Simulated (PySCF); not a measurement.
# Input and output

[Pm(Cp)]2+ (singlet in the valence; each metal's 4f electrons, 4 of them, lie in its core potential, out of spins and levels). PySCF 2.14.0, RKS PBE0, Pm lcecp-1-SVP with ECP50, C def2-SVP, H def2-SVP; non-relativistic Hamiltonian with scalar-relativistic core potentials where named; density fitting; no spin-orbit coupling. Purpose: finer grid at the relaxed geometry.

```python
mol = gto.M(atom='''
Pm     0.00000     0.00000    -0.67075
C      1.20984    -0.00000     1.60557
C      0.37386     1.15063     1.60557
C     -0.97878     0.71113     1.60557
C     -0.97878    -0.71112     1.60557
C      0.37386    -1.15063     1.60557
H      2.30405    -0.00001     1.65472
H      0.71200     2.19128     1.65472
H     -1.86401     1.35429     1.65472
H     -1.86402    -1.35428     1.65472
H      0.71198    -2.19128     1.65472''',
    basis={'Pm': 'lcecp-1-SVP', 'C': 'def2-SVP', 'H': 'def2-SVP'},
    ecp={'Pm': 'lcecp-1-SVP'},
    charge=2, spin=0)
mf = dft.RKS(mol, xc='PBE0')
mf.grids.atom_grid = (75, 302)  # f atoms: unpruned, at least (60, 302)
mf = mf.density_fit()  # fitting sets: Pm AutoAux, C def2-universal-JKFIT, H def2-universal-JKFIT
mf.conv_tol = 1e-09; mf.max_cycle = 55
mf.kernel(dm0)  # dm0: converged density of the relaxed state
mf.nuc_grad_method().kernel()
```

Run from Python with OMP_NUM_THREADS=2; the lines above give its settings. Where DIIS fails, smearing, a level shift and second-order steps follow.
It took 31 s on 2 threads of Arm Neoverse V1 (shared host), with gradient, populations and further properties, from an already converged density.

(1) Where do the frontier levels lie, over both spins?

(2) What are the Mulliken charges and spins?

(3) What forces act on the atoms (eV/Å)?

An lcecp potential fixes the number of 4f electrons, so in runs with it no electron can move into or out of that shell.

Answers

(1) HOMO -16.99 eV, LUMO -12.21 eV. The 4f levels lie in the core potential and are missing.

(2) 
```csv
atom,charge (e),spin (e)
Pm1,1.534,0.000
C2,-0.067,0.000
C3,-0.068,0.000
C4,-0.068,0.000
C5,-0.068,0.000
C6,-0.068,0.000
H7,0.161,0.000
H8,0.161,0.000
H9,0.161,0.000
H10,0.161,0.000
H11,0.161,0.000
```
The spin of the 4f electrons in the core isn't counted.

(3) 
```
Pm  0.00 0.00 0.00
C   0.00 0.00 0.00
C   0.00 0.00 0.00
C   0.00 0.00 0.00
C   0.00 0.00 0.00
C   0.00 0.00 0.00
H   0.00 0.00 0.00
H   0.00 0.00 0.00
H   0.00 0.00 0.00
H   0.00 0.00 0.00
H   0.00 0.00 0.00
```
Forces carry noise of the integration grid, about 0.01 to 0.03 eV/Å.
